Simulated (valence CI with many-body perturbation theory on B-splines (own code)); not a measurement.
Sensitivity of CI+MBPT for Xe39+

Computed by configuration interaction combined with many-body perturbation theory (CI+MBPT): five valence electrons over a frozen Dirac-Fock core [Ne], radial functions for each j: 6 s, 6 p, 5 d, 3 f, 1 g, with the one-electron correlation potential Σ1 (screened to all orders), the two-electron term Σ2, the three-electron term Σ3, Breit, model QED; selected single and double excitations, second order for the rest, scaled by the run's own slope (own B-spline code, finite nucleus).

No measured spectrum was set against this ion. As an estimate, large intervals hold to a few tenths of a per cent, small ones and those within an open d or f shell to about a per cent. Among the levels kept, up to 1300 cm⁻¹ of a level comes from second order outside the variational space, and about a tenth of that is noise between levels of different J, which matters for small intervals.

The reference run has the lowest level (3s^2 3p1/2^2 3p3/2) J=3/2 and an ionisation energy of 2812.88 eV. Its largest variational space holds 9998 state functions.

Levels are named by their leading jj configuration (3d3/2^4 stands for four electrons in 3d with j = 3/2), which in mixed levels can hold well under half, so a name can repeat and another be missing. Letters in brackets count levels of one name in rising energy.

Changed runs:
A. Davidson tolerance 2e-05 → 0.001
B. natural orbitals for correlation on → off; scale of Σ1 1 → 0
C. natural orbitals for correlation on → off
D. cutoff of virtual states (hartree) 5832 → 322.67 (bad on purpose)

Excitation energies of the reference run in cm⁻¹, and shifts in cm⁻¹:

```
                             Level  Reference  A      B      C      D
        (3s^2 3p1/2 3p3/2^2) J=3/2     573342  0  -1203   -565   -199
        (3s^2 3p1/2 3p3/2^2) J=5/2     639341  0   -527   +128   -191
        (3s^2 3p1/2 3p3/2^2) J=1/2     720508  0   -194   +473   -194
        (3s^2 3p1/2^2 3d3/2) J=3/2    1223520  0  +1917   +370   -618
              (3s^2 3p3/2^3) J=3/2    1302790  0  -1348    -50   -389
        (3s 3p1/2^2 3p3/2^2) J=5/2    1361590  0   +377   -639   -103
        (3s^2 3p1/2^2 3d5/2) J=5/2    1502410  0  +1473   +476   -240
        (3s 3p1/2^2 3p3/2^2) J=1/2    1597440  0  +1046    +55   +373
        (3s 3p1/2^2 3p3/2^2) J=3/2    1606160  0  +1032    +27   +212
(3s^2 3p1/2 3p3/2 3d3/2) J=5/2 [a]    1794590  0   +883    -34   -835
(3s^2 3p1/2 3p3/2 3d3/2) J=3/2 [a]    1801120  0   +681   -237   -756
(3s^2 3p1/2 3p3/2 3d3/2) J=1/2 [a]    1806310  0   +549   -366   -821
            Ionisation energy (eV)    2812.88  0  -1.23  -0.33  -0.23
```

No effect on these energies: A.

Run times: 5 timed runs behind this needed 28 to 31 s of wall time each (median 28 s), on one thread of Intel Xeon Platinum 8259CL (Skylake/Cascade Lake). The hosts were shared with other jobs.
